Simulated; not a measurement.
Values are calculated unless marked as measured or tabulated.
Problem. Species: the radium ion Ra7+. Configuration: [Hg] 6p1. Level of theory: scalar-relativistic Kohn-Sham, exchange-only LDA, spin-polarised, spherical densities, finite nucleus; open shells are filled with parallel spins first (spin-orbit coupling, left out, can overturn this in heavy ions); Fermi nuclear charge, rms radius 5.7211 fm (a radial shooting solver on a logarithmic mesh with Libxc functionals). Some entries of the table are withheld. Estimate them.

orbital,occ.,eigenvalue (eV),<r> (bohr)
1s up,1,-104120.9,0.01458
1s down,1,-104120.8,0.01458
2s up,1,-19203.50,0.06124
2s down,1,-19203.48,0.06124
2p up,3,-16209.32,0.05641
2p down,3,-16209.28,0.05641
3s up,1,-4822.939,0.1580
3s down,1,-4822.910,0.1580
3p up,3,-3981.360,0.1612
3p down,3,-3981.328,0.1612
3d up,5,-3197.160,0.1463
3d down,5,-3197.131,0.1463
4s up,1,-1241.873,0.3442
4s down,1,-1241.827,0.3442
4p up,3,-966.2689,0.3689
4p down,3,-966.2184,0.3689
4d up,5,-671.0654,0.3844
4d down,5,-671.0104,0.3844
4f up,7,-351.7809,0.3875
4f down,7,-351.7231,0.3875
5s up,1,-320.4777,0.7301
5s down,1,-320.3496,0.7300
5p up,3,(1),0.8225
5p down,3,(2),0.8220
5d up,5,(3),0.9820
5d down,5,(4),0.9791
6s up,1,-107.1959,1.557
6s down,1,-105.9454,1.549
6p up,1,-84.7648,1.800
6p down,0,-83.2449,1.795

Solution. 
(1) 5p up eigenvalue (eV): -237.5275
(2) 5p down eigenvalue (eV): -237.3705
(3) 5d up eigenvalue (eV): -146.4187
(4) 5d down eigenvalue (eV): -146.1138

The run behind this needed 1.8 s of wall time on one thread (processor not recorded).
